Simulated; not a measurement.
Reactions of `Cl[CH2][GeH2][SeH]`.

Gas-phase electronic energies from the program, PBE0-D4/def2-TZVP geometries. CBS: MP2 limit from def2 TZ/QZ plus the TZ coupled-cluster correction, frozen cores. This one scheme is used for every species. DFT in def2-TZVPP. B3LYP here is the variant with VWN-RPA as its local correlation; programs differ in this. For Ge, Se outer-core shells are correlated without core-valence functions, which leaves a few kJ/mol of doubt a bond. Scalar relativity is left out up to krypton. Each species was taken in one conformer, which may not be the lowest.

```
                                                                                   reaction  CCSD(T)/CBS(def2) (eV)
                           `Cl[CH2][GeH2][SeH]` + `BB(C)O` → `[OH][GeH2][SeH]` + `BB(C)CCl`                    0.71
              `Cl[CH2][GeH2][SeH]` + `N[SiH](F)F` → `[NH2][GeH2][CH2]Cl` + `F[SiH](F)[SeH]`                       ?
                          `Cl[CH2][GeH2][SeH]` + `C=C=COC` → `C[O][GeH2][SeH]` + `C=C=CCCl`                   -0.88
               `Cl[CH2][GeH2][SeH]` + `O[SiH2]CCl` → `[OH][GeH2][CH2]Cl` + `ClC[SiH2][SeH]`                       ?
    `Cl[CH2][GeH2][SeH]` + `[NH2][GeH2][CH]=O` → `O=[CH][GeH2][SeH]` + `[NH2][GeH2][CH2]Cl`                       ?
`Cl[CH2][GeH2][SeH]` + `[CH3][GeH]([OH])[F]` → `[F][GeH2][CH2]Cl` + `[CH3][GeH]([OH])[SeH]`                    0.17
            `Cl[CH2][GeH2][SeH]` + `C=C(C)[SiH2]F` → `[CH3][GeH2][SeH]` + `C=C(CCl)[SiH2]F`                   -0.17
                 `Cl[CH2][GeH2][SeH]` + `O[SiH](O)O` → `O[Si](O)(O)[SeH]` + `Cl[CH2][GeH3]`                   -0.05
                       `Cl[CH2][GeH2][SeH]` + `COCC=N` → `N=[CH][GeH2][CH2]Cl` + `COC[SeH]`                    0.99
              `Cl[CH2][GeH2][SeH]` + `N=C(O)[SiH3]` → `N=C(O)[SiH2][SeH]` + `Cl[CH2][GeH3]`                    0.12
```

Q: Fill in the missing values. (An estimate is asked.)

A: The calculation gave: `Cl[CH2][GeH2][SeH]` + `N[SiH](F)F` → `[NH2][GeH2][CH2]Cl` + `F[SiH](F)[SeH]`: +0.73 eV; `Cl[CH2][GeH2][SeH]` + `O[SiH2]CCl` → `[OH][GeH2][CH2]Cl` + `ClC[SiH2][SeH]`: +0.62 eV; `Cl[CH2][GeH2][SeH]` + `[NH2][GeH2][CH]=O` → `O=[CH][GeH2][SeH]` + `[NH2][GeH2][CH2]Cl`: -0.06 eV.

Largest T1 diagnostic: 0.014, for `N=C(O)[SiH3]`.

Wall-clock times of runs on species here (6 to 12 atoms): PBE0-D4/def2-TZVPP single point (29 runs), 1.6 to 7 s each on 2 to 4 threads, plus one NVIDIA H100 GPU for one of the runs; PBE0-D4/def2-TZVP relaxation (29 runs), 8 s to 3.4 min each on 2 to 4 threads, plus one NVIDIA H100 GPU for 2 of the runs; CCSD(T)/def2-TZVPP single point (29 runs), 2.5 s to 4.8 min each on 2 to 4 threads, plus one NVIDIA H100 GPU for 3 of the runs; PBE0-D4/def2-TZVP vibrational analysis (13 runs), 64 s to 3.1 min each on 2 to 4 threads. They ran on various AMD EPYC, Arm Neoverse and Intel Xeon processors (where recorded). Some hosts and some GPUs were shared, and the program was a development build.
